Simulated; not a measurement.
Results of a calculation; reference values are marked as such.
Species: Th72+. Configuration: [Ar] (the NIST ground configuration).

Code: a radial shooting solver on a logarithmic mesh with Libxc functionals. Model: non-relativistic Kohn-Sham, PBE, spin-polarised, spherical densities, point nucleus; relativity is left out, which matters for an element this heavy.

Energy parts (Ry):
| part | energy |
|---|---|
| total | -36475.8559 |
| kinetic | 36474.0878 |
| electron-nucleus | -75961.6857 |
| Hartree | 3409.4785 |
| exchange-correlation | -397.7364 |

Orbitals (lengths in bohr, moments of r in powers of bohr; r(max) is where P^2 peaks):
orbital,occ.,eigenvalue (Ry),<r>,r(max),<r^2>,<1/r>
1s,2,-7492.829,0.01680,0.01116,0.0003771,89.45
2s,2,-1642.159,0.06969,0.06012,0.005679,21.41
2p,6,-1606.323,0.05877,0.04654,0.004167,21.40
3s,2,-670.4074,0.1640,0.1566,0.03054,9.023
3p,6,-656.0822,0.1544,0.1460,0.02744,8.980
3d,0,-633.6266,0.1322,0.1123,0.02009,8.883
4s,0,-361.2053,0.3012,0.3055,0.1019,4.899

The highest occupied level is 3p at -8926.5 eV. Summed over all electrons, <r^2> = 0.2628 bohr^2, which gives a Langevin (diamagnetic) susceptibility term of -0.208 x 10^-6 cm^3/mol.

Time and hardware: the run behind this took 0.09 s of wall time on one thread (processor not recorded).
